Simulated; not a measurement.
Total energies of CH3F2GaO, SMILES `C[O][Ga]([F])[F]`.

```xyz
8

C    -0.556   -1.144    0.053
O    -0.049   -0.070    0.826
Ga    0.656    1.357    0.099
F     0.772    1.535   -1.627
F     1.267    2.651    1.071
H    -1.614   -1.287    0.290
H    -0.015   -2.058    0.314
H    -0.462   -0.983   -1.026
```

Total charge 0; spin multiplicity 1. Correlated methods include outer-core shells of Ga, which these sets cover unevenly. Scalar relativity is left out up to krypton. The geometry is a stationary point of PBE0-D4/def2-TZVP. It is one conformer, not always the lowest. Basis def2-TZVPP.

RPA on PBE orbitals: Hartree–Fock energy of these orbitals -2236.76074 Eh, correlation -1.71791 Eh (frozen core).

| functional | energy without D4 (Eh) | D4 term (kJ/mol) |
| --- | --- | --- |
| B3LYP | -2239.96460 | -21.0 |
| HSE06 (plane-wave form) | -2239.32439 | -10.2 |

Problem. Give the same for LDA (SPW92), PBE, revPBE, BLYP, r2SCAN, B97M-V, PBE0, r2SCANh, r2SCAN0, BHLYP, CAM-B3LYP, LC-ωPBE, ωB97X-V, ωB97M-V, B2PLYP, PBE-QIDH. (Estimate.)

Solution. The calculation gave: 
```tsv
functional	energy without D4 (Eh)	D4 term (kJ/mol)
LDA (SPW92)	-2234.70788	–
PBE	-2239.29762	-13.0
revPBE	-2239.66188	-39.1
BLYP	-2239.93916	-28.5
r2SCAN	-2239.76134	-3.1
B97M-V	-2239.44533	–
PBE0	-2239.33820	-10.9
r2SCANh	-2239.73207	-3.3
r2SCAN0	-2239.69029	-3.7
BHLYP	-2239.75316	-16.4
CAM-B3LYP	-2239.94543	-11.1
LC-ωPBE	-2239.48845	–
ωB97X-V	-2239.63152	–
ωB97M-V	-2239.71885	–
B2PLYP	-2239.36567	–
PBE-QIDH	-2238.96943	–
```

B3LYP takes the VWN-RPA correlation (the form of Gaussian; ORCA's B3LYP/G). HSE06 is the plane-wave form, built on full-range PBE exchange. The double hybrids freeze the cores in their second-order part.

LC-ωPBE has ω = 0.4 bohr⁻¹.

Wall times of runs on this molecule (8 atoms): LC-wPBE/def2-TZVPP single point, 6.5 s; PBE0-D4/def2-TZVPP single point, 7 s; wB97X-V/def2-TZVPP single point, 15 s; wB97M-V/def2-TZVPP single point, 22 s; PBE0-D4/def2-TZVP relaxation, 2 min; PBE0-D4/def2-TZVP vibrational analysis, 5.2 min. They ran on 4 threads (processor not recorded). The program was a development build.
